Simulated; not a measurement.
The astatine ion At+, 84 electrons, occupied as [Xe] 4f14 5d9 6s2 6p4 6d1 (not the ground configuration). All-electron calculation, Dirac Kohn-Sham, PW91, spin-unpolarised, spherical densities, point nucleus; open shells are shared between the two j in proportion to 2j + 1. Program: a radial shooting solver on a logarithmic mesh with Libxc functionals.

X-ray form factor f0, the Fourier transform of the density (f0(0) = 84):

sin(theta)/lambda (1/angstrom)  f0 (electrons)
0.05                                    82.665
0.1                                     79.415
0.15                                    75.393
0.2                                     71.248
0.25                                    67.274
0.3                                     63.567
0.4                                     56.915
0.5                                     51.108
0.6                                     46.062
0.8                                     37.989
1                                       31.839
1.25                                    25.814
1.5                                     21.279
2                                       15.944

Cost: the calculation behind this took 0.2 s (wall time) on one thread of Arm Neoverse V2. The host was shared with other jobs, which can slow a run.
